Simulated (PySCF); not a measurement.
**benzylamine, C7H9N**

Molfile (atoms numbered from 1):
```
C7H9N
     RDKit          3D

 17 17  0  0  0  0  0  0  0  0999 V2000
    2.7534   -0.1381    0.4616 N   0  0  0  0  0  0  0  0  0  0  0  0
    1.8434    0.8943   -0.0084 C   0  0  0  0  0  0  0  0  0  0  0  0
    0.3941    0.4757   -0.1038 C   0  0  0  0  0  0  0  0  0  0  0  0
   -0.1076   -0.1131   -1.2705 C   0  0  0  0  0  0  0  0  0  0  0  0
   -1.4228   -0.5690   -1.3356 C   0  0  0  0  0  0  0  0  0  0  0  0
   -2.2618   -0.4413   -0.2293 C   0  0  0  0  0  0  0  0  0  0  0  0
   -1.7778    0.1473    0.9385 C   0  0  0  0  0  0  0  0  0  0  0  0
   -0.4616    0.6011    0.9969 C   0  0  0  0  0  0  0  0  0  0  0  0
    2.6917   -0.9508   -0.1502 H   0  0  0  0  0  0  0  0  0  0  0  0
    2.4512   -0.4671    1.3777 H   0  0  0  0  0  0  0  0  0  0  0  0
    2.1905    1.2371   -0.9970 H   0  0  0  0  0  0  0  0  0  0  0  0
    1.9293    1.7632    0.6646 H   0  0  0  0  0  0  0  0  0  0  0  0
    0.5441   -0.2096   -2.1446 H   0  0  0  0  0  0  0  0  0  0  0  0
   -1.7975   -1.0217   -2.2571 H   0  0  0  0  0  0  0  0  0  0  0  0
   -3.2943   -0.7950   -0.2790 H   0  0  0  0  0  0  0  0  0  0  0  0
   -2.4318    0.2585    1.8071 H   0  0  0  0  0  0  0  0  0  0  0  0
   -0.0894    1.0690    1.9137 H   0  0  0  0  0  0  0  0  0  0  0  0
  1  2  1  0
  2  3  1  0
  3  4  2  0
  4  5  1  0
  5  6  2  0
  6  7  1  0
  7  8  2  0
  8  3  1  0
  1  9  1  0
  1 10  1  0
  2 11  1  0
  2 12  1  0
  4 13  1  0
  5 14  1  0
  6 15  1  0
  7 16  1  0
  8 17  1  0
M  END
```

The calculation used quadratic response CAM-B3LYP/aug-cc-pVDZ first hyperpolarisability, Taylor convention, gas phase (PySCF). Geometry: PBE0-D3(BJ)/def2-SVP.

**Question.** Give the tensor of the second harmonic β(−2ω;ω,ω) at 1907 nm in the axes of these coordinates.

**Answer.** In au, Taylor convention; rows are the first index (the induced dipole):
|  | xx | yy | zz | xy | xz | yz |
| --- | --- | --- | --- | --- | --- | --- |
| x | +22.7 | +21.4 | +4.1 | -10.0 | +6.3 | -7.3 |
| y | -10.6 | +15.3 | -3.9 | +21.3 | -7.2 | -4.4 |
| z | +6.4 | -4.4 | +5.4 | -7.1 | +4.5 | -3.9 |

Norm of βᵢ = ⅓ Σⱼ (βᵢⱼⱼ + βⱼᵢⱼ + βⱼⱼᵢ): 49.0 au, hyper-Rayleigh value 21.7 au.

The PySCF run behind this (17 atoms in its input) needed 39 s of wall time on one thread of AMD EPYC 9R14, with a peak memory of 1.1 GiB. The host was shared with other jobs, which can slow a run.
